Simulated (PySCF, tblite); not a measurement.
Isomers of C4H9FO2Si, one GFN2-xTB conformer each. Single-point energies are computed at PBE0/pcSseg-1 (PySCF, gas phase, no added dispersion term), electronic only.

Problem. Rank them by PBE0/pcSseg-1 energy, lowest first (kcal/mol).
A. `[F:1][C@@H:2]1[CH2:3][C@@H:4]([CH2:5][O:6][SiH3:7])[O:8]1` with C3–C4–C5–O6 177°, C4–C5–O6–Si7 -58°
B. `[CH3:1][O:2][Si@@H:3]([CH:4]=[O:5])[C@@H:6]([CH3:7])[F:8]` with C1–O2–Si3–C4 -176°, O2–Si3–C4–O5 179°, O2–Si3–C6–C7 -60°
C. `[F:1][C@@H:2]1[CH2:3][CH2:4][C@H:5]([O:6][SiH3:7])[O:8]1` with C4–C5–O6–Si7 -159°, F1–C2–C3–C4 -119°, C2–C3–C4–C5 19°, C3–C4–C5–O6 89°, C4–C5–O8–C2 35°

Solution. C (0.0), B (19.7), A (26.1).

As drawn, the highest has a four-membered ring, which the lowest lacks. GFN2-xTB itself gives, in the same order: 0.0, 56.5, 26.8. Both levels put the same isomer lowest; measured from each level's own lowest isomer, the values differ by up to 36.8 kcal/mol (CO[Si@@H](C=O)[C@@H](C)F: 56.5 against 19.7).

Problem. Which frontier levels, dipoles and rotational constants go with these structures?

Solution. 
| SMILES | HOMO (eV, PBE0/pcSseg-1) | LUMO (eV) | dipole (D) | A, B, C (MHz) |
| --- | --- | --- | --- | --- |
| F[C@@H]1CC[C@H](O[SiH3])O1 | -8.32 | 0.66 | 2.20 | 2744, 1400, 1119 |
| CO[Si@@H](C=O)[C@@H](C)F | -6.96 | -1.56 | 2.17 | 1860, 1350, 935.0 |
| F[C@@H]1C[C@@H](CO[SiH3])O1 | -8.02 | 0.58 | 2.58 | 3860, 912.6, 779.0 |

Problem. What happens when harmonic zero-point energies from GFN2-xTB frequencies are added?

Solution. 
```csv
SMILES,ZPE (kcal/mol),electronic (kcal/mol),with ZPE (kcal/mol)
F[C@@H]1CC[C@H](O[SiH3])O1,78.4,0.0,0.0
CO[Si@@H](C=O)[C@@H](C)F,78.0,19.7,19.2
F[C@@H]1C[C@@H](CO[SiH3])O1,77.6,26.1,25.3
```

The zero-point energies span 0.8 kcal/mol. The order is unchanged.

Wall times with 17 atoms in the input: PBE0/pcSseg-1 NMR shielding in PySCF (3 runs), 36 to 56 s each. They ran on one thread of Arm Neoverse N1 or Arm Neoverse V1. The hosts were shared with other jobs, which can slow a run.
